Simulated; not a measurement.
`BC(F)Br` + `N[AsH2]` → `B[AsH]N` + `FCBr` at 400 K and 1 bar (ligand exchange at a B–C bond).

Calculated with an electronic-structure code (gas phase, PBE0-D4/def2-TZVP geometries, no zero-point term in ΔE). CBS: MP2 limit from def2 TZ/QZ plus the TZ coupled-cluster correction, frozen cores. For As, Br outer-core shells are correlated without core-valence functions, which leaves a few kJ/mol of doubt a bond. Scalar relativity is left out up to krypton. Each species was taken in one conformer, which may not be the lowest. Close contacts that the SMILES don't draw, and that count in the energies: Br···B 2.28 Å in `BC(F)Br`.

```csv
species,CCSD(T)/CBS energy (Eh),H − E (kJ/mol),S (J/(mol·K))
`BC(F)Br`,-2737.73143,131.5,325.8
`N[AsH2]`,-2292.09958,128.5,285.0
`B[AsH]N`,-2317.47891,169.3,330.7
`FCBr`,-2712.35054,97.1,291.3
```

H − E and S are ideal-gas, rigid-rotor, harmonic terms from PBE0-D4/def2-TZVP, for one conformer and one mirror image of each species. 1 Eh = 2625.50 kJ/mol, R = 8.31446 J/(mol·K).

Question: By hand: ΔE, ΔH, ΔS and ΔG.

Answer: ΔE = (-2317.47891) + (-2712.35054) − (-2737.73143) − (-2292.09958) = 0.00156 Eh = 4.1 kJ/mol. Δ(H − E) = 169.3 + 97.1 − 131.5 − 128.5 = 6.4, so ΔH = 10.5 kJ/mol. ΔS = 330.7 + 291.3 − 325.8 − 285.0 = 11.2 J/(mol·K). ΔG = 10.5 − 400 × (11.2)/1000 = 6.0 kJ/mol.

Question: By hand: the equilibrium constant, and the temperature at which ΔG would vanish if ΔH and ΔS stayed fixed.

Answer: log₁₀ K = −ΔG/(RT ln 10) = -0.8. ΔG = 0 at ΔH/ΔS = 938 K, though so small a ΔS makes that figure unsure.

TΔS isn't small against ΔH here. A doubt of 5 kJ/mol in ΔE shifts log₁₀ K by 0.7 here. Other conformers and mirror images would add mixing entropy, several J/(mol·K) or more a flexible species. These are equilibria of isolated gas molecules and say nothing of rates. Largest T1 diagnostic: 0.014 (customary marks: 0.02 for closed shells, 0.045 for open ones).

Wall-clock times of runs on species here (5 to 8 atoms): PBE0-D4/def2-TZVP relaxation (4 runs), 6.5 to 39 s each; PBE0-D4/def2-TZVP vibrational analysis (4 runs), 14 s to 2 min each. They ran on 2 threads of various Arm Neoverse and Intel Xeon processors (where recorded). Some hosts were shared with other jobs. The program was a development build.
